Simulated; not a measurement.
Problem. Neutral roentgenium, [Rn] 5f14 6d10 7s1. Calculated with a radial shooting solver on a logarithmic mesh with Libxc functionals: non-relativistic Kohn-Sham, PBE, spin-polarised, spherical densities, point nucleus. Every spin shell is full or empty, so the densities are truly spherical. Functionals are evaluated on that one density, not self-consistently. Rank these orbital-free kinetic functionals by their error against the exact value of the orbitals, and give that value: Thomas-Fermi, von Weizsacker, TF + vW, TF + vW/9, TF + vW/5, LC94, APBEK, revAPBEK, Perdew 92, Thakkar, Pearson, LKT, DePristo-Kress, Ernzerhof.

Solution. Exact: 40074.9 hartree. From best to worst, with 100 (|E| - |E exact|)/|E exact| (equal figures are ties): LC94 +0.04, APBEK +0.05, revAPBEK +0.17, DePristo-Kress -0.20, Ernzerhof -0.45, Perdew 92 -0.61, TF + vW/9 -0.62, Pearson -0.74, Thakkar -0.86, TF + vW/5 +2.20, Thomas-Fermi -4.14, LKT +14.08, TF + vW +27.55, von Weizsacker -68.31.

The run behind this took 0.35 s of wall time on one thread (processor not recorded).
